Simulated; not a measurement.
```yaml
crystal:
  periodic: [false, false, false]
  atoms:
    - {symbol: C, position_ang: [-0.845794, -2.528246, 0.358069]}
    - {symbol: C, position_ang: [0.543586, -2.042041, 0.253082]}
    - {symbol: C, position_ang: [0.892706, -0.280473, 0.140668]}
    - {symbol: C, position_ang: [-0.364159, 0.498141, -0.677276]}
    - {symbol: O, position_ang: [-0.882573, -0.414385, -1.582819]}
    - {symbol: C, position_ang: [-0.679936, 1.878282, -0.497016]}
    - {symbol: C, position_ang: [0.588997, 2.815352, 0.179626]}
    - {symbol: H, position_ang: [-1.836687, -2.194760, -0.146462]}
    - {symbol: H, position_ang: [-0.628989, -3.660634, 0.559905]}
    - {symbol: H, position_ang: [-0.989805, -2.131798, 1.304630]}
    - {symbol: H, position_ang: [1.392668, -2.365841, 0.704423]}
    - {symbol: H, position_ang: [0.883417, -2.220431, -0.909043]}
    - {symbol: H, position_ang: [1.730322, -0.059698, 0.265581]}
    - {symbol: H, position_ang: [0.534024, -0.211850, 1.113712]}
    - {symbol: H, position_ang: [-1.268931, 2.014567, 0.504796]}
    - {symbol: H, position_ang: [-1.155327, 2.176745, -0.882456]}
    - {symbol: H, position_ang: [0.474963, 3.607152, 0.053568]}
    - {symbol: H, position_ang: [1.083392, 2.241666, 0.661419]}
    - {symbol: H, position_ang: [1.153431, 2.666380, -0.885239]}
basis:
  gaussian: {orbitals: 6-31G, final_grid: {core_spheres: 5, valence_spheres: 4, degree: 11}}
total_charge: -1
magnetization: {spin_polarized: true, initial_magnetization: 1}
hamiltonian: {xc: {name: B3LYP-D3}}
```

```sh
$ dft run in.yaml --threads 2 --pin off --events-out ev --progress --plain --max-ram 20480MiB --backend cpu
```

**Question.** How does the program answer? (Best estimate.)

**Answer.** Computed: The input was rejected before any iteration.
```
Error: YAML parse error: error: line 27 column 19: hamiltonian.xc: no functional is named "B3LYP-D3"; the names, which are not case-sensitive, are SVWN5, SPW92, PBE, PBE0, PBEsol, revPBE, revPBE0, RPBE, rPW86-PBE, HSE06, wPBEh, LC-wPBE, HISS, HF, BLYP, B3LYP, B3LYP5, BHLYP, CAM-B3LYP, r2SCAN, r2SCANh, r2SCAN0, r2SCAN50, B97, wB97, wB97X, wB97X-V, B97M-V, wB97M-V, B2PLYP, B2GP-PLYP, PBE0-DH, PBE-QIDH
25 | total_charge: -1
26 | magnetization: {spin_polarized: true, initial_magnetization: 1}
27 | hamiltonian: {xc: {name: B3LYP-D3}}
```

HSE06 is defined as in plane-wave codes.
